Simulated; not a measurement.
Consider the redistribution: `C[N](C)[Mg][OH]` + `[OH][GeH]` → `[OH][Mg][OH]` + `C[N](C)[GeH]`.

Computed with an electronic-structure code on PBE0-D4/def2-TZVP structures; ΔE is electronic, products minus reactants. CCSD(T)/CBS is the MP2 limit (def2-TZVPP, def2-QZVPP) plus CCSD(T) − MP2 in def2-TZVPP, frozen cores. DFT in def2-TZVPP. For Ge, Mg outer-core shells are correlated without core-valence functions, which leaves a few kJ/mol of doubt a bond. Scalar relativity is left out up to krypton. One conformer a species, not always the lowest.

`C[N](C)[Mg][OH]`:

```xyz
12

C     0.843    1.250   -0.340
N     0.029    0.079   -0.156
C    -0.608   -0.294   -1.391
Mg   -0.171   -0.848    1.482
O    -0.298   -1.757    2.993
H     1.337    1.551    0.591
H     0.257    2.120   -0.686
H     1.640    1.095   -1.089
H    -1.261    0.504   -1.784
H    -1.233   -1.186   -1.271
H     0.122   -0.520   -2.188
H    -0.657   -1.994    3.838
```

`[OH][GeH]`:

```xyz
4

O     0.038   -0.397   -0.742
Ge    0.020    0.755    0.629
H     0.194    0.052   -1.577
H    -0.253   -0.410    1.690
```

`[OH][Mg][OH]`:

Cartesian coordinates in Å:
```
O 0.074 -1.692 -0.503
Mg -0.002 0.000 -0.002
O -0.084 1.693 0.495
H 0.357 -2.423 -1.035
H -0.344 2.421 1.044
```

`C[N](C)[GeH]`:

Z-matrix (Å, degrees):
```
C
N 1 1.445
H 1 1.098 2 111.1
H 1 1.098 2 111.1 3 -119.5
H 1 1.091 2 110.5 3 120.2
C 2 1.443 1 112.4 3 59.6
Ge 2 1.823 1 119.9 3 -120.4
H 6 1.098 2 110.9 1 -59.9
H 6 1.088 2 110.3 1 179.6
H 6 1.098 2 110.9 1 59.1
H 7 1.602 2 93.2 1 -180.0
```

```tsv
level	ΔE (kJ/mol)	difference from CCSD(T)/CBS
r2SCAN-D4	-86.6	2.6
B97M-V	-77.9	11.3
r2SCAN0-D4	-87.0	2.2
ωB97M-V	-80.3	8.9
B2PLYP	-83.2	6.0
PBE	-77.5	11.7
BLYP	-75.2	14.0
r2SCAN	-86.0	3.2
PBE0	-80.1	9.1
r2SCANh	-86.1	3.1
BHLYP	-80.3	8.9
CAM-B3LYP	-80.6	8.6
HF/def2-SVP	-82.4	6.8
HF/def2-TZVPP	-75.4	13.8
CCSD/def2-TZVPP	-82.8	6.4
SCS-MP2/def2-QZVPP	-88.5	0.7
CCSD(T)/CBS	-89.2	0
```

Largest T1 diagnostic among the species: 0.016.

Leaving LDA and LC-ωPBE aside and taking each functional with its dispersion term where it has one, the values spread over 9.1 kJ/mol, from r2SCAN0-D4 to B97M-V. LDA lies −11.2 kJ/mol from PBE without D4. The D4 term adds −6.0 kJ/mol with B3LYP and −3.0 kJ/mol with PBE0; it sums over pairs of atoms, weighted by their polarisabilities, and B3LYP, whose exchange is more repulsive, gets the larger term. From BLYP to BHLYP (50 % exact exchange), in def2-TZVPP and without D4, ΔE moves by −5.0 kJ/mol.

B3LYP here is the variant with VWN-RPA as its local correlation; programs differ in this.

CCSD(T)/CBS has its own doubt, a few kJ/mol and more with outer-core shells, so smaller differences from it don't rank the levels.

Wall-clock times of runs on species here (4 to 12 atoms): LC-wPBE/def2-TZVPP single point (3 runs), 0.65 to 1.1 s each on 2 to 4 threads; r2SCAN-D4/def2-TZVPP single point (4 runs), 1.4 to 19 s each on 2 to 4 threads; CCSD(T)/def2-SVP single point (4 runs), 0.55 to 31 s each on 2 to 4 threads; PBE0-D4/def2-TZVP relaxation (4 runs), 7.5 s to 2.5 min each on 2 to 4 threads; PBE0-D4/def2-TZVP vibrational analysis (4 runs), 14 s to 11 min each on 2 to 4 threads; MP2/def2-QZVPP single point (2 runs), 9.5 to 98 s each on 4 threads. They ran on various AMD EPYC and Arm Neoverse processors (where recorded). Some hosts were shared with other jobs. The program was a development build.
